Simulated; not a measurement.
Isolated molecules relaxed with PBE0-D4/def2-TZVP; ΔE leaves out vibrations. CCSD(T)/CBS is the MP2 limit (def2-TZVPP, def2-QZVPP) plus CCSD(T) − MP2 in def2-TZVPP, frozen cores. This one scheme is used for every species. For Se, Ti outer-core shells are correlated without core-valence functions, which leaves a few kJ/mol of doubt a bond. Scalar relativity is left out up to krypton. One conformer a species, not always the lowest.

Reaction (formal hydrolysis of a Ti–Se bond): `C[O][Ti]([F])([F])[SeH]` + H₂O → `C[O][Ti]([OH])([F])[F]` + H₂Se

| species | CCSD(T)/CBS(def2) energy (Eh) |
| --- | --- |
| `C[O][Ti]([F])([F])[SeH]` | -3565.06727 |
| H₂O | -76.37941 |
| `C[O][Ti]([OH])([F])[F]` | -1239.55428 |
| H₂Se | -2401.89790 |

(1) Work out ΔE.

Largest T1 diagnostic among the species: 0.023, so the coupled-cluster value is less sure than usual.

Results:

(1) ΔE = (-1239.55428) + (-2401.89790) − (-3565.06727) − (-76.37941) = -0.00550 Eh = -0.15 eV.

The D4 term adds +0.06 eV with B3LYP and +0.03 eV with PBE0; it sums over pairs of atoms, weighted by their polarisabilities, and B3LYP, whose exchange is more repulsive, gets the larger term. In def2-TZVPP, CCSD(T) changes the Hartree–Fock value by +0.22 eV (the triples alone add +0.08 eV) and MP2 changes it by +0.31 eV.

B3LYP here is the variant with VWN-RPA as its local correlation; programs differ in this.

Wall times of runs on species here (3 to 10 atoms): PBE0-D4/def2-TZVPP single point (4 runs), 0.2 to 1.9 s each on 2 threads, plus one NVIDIA H100 GPU for 2 of the runs; PBE0-D4/def2-TZVP relaxation (4 runs), 0.8 to 57 s each on 2 threads, plus one NVIDIA H100 GPU for 2 of the runs. The processor was AMD EPYC 7R13 (where recorded). Some hosts and some GPUs were shared, and the program was a development build.
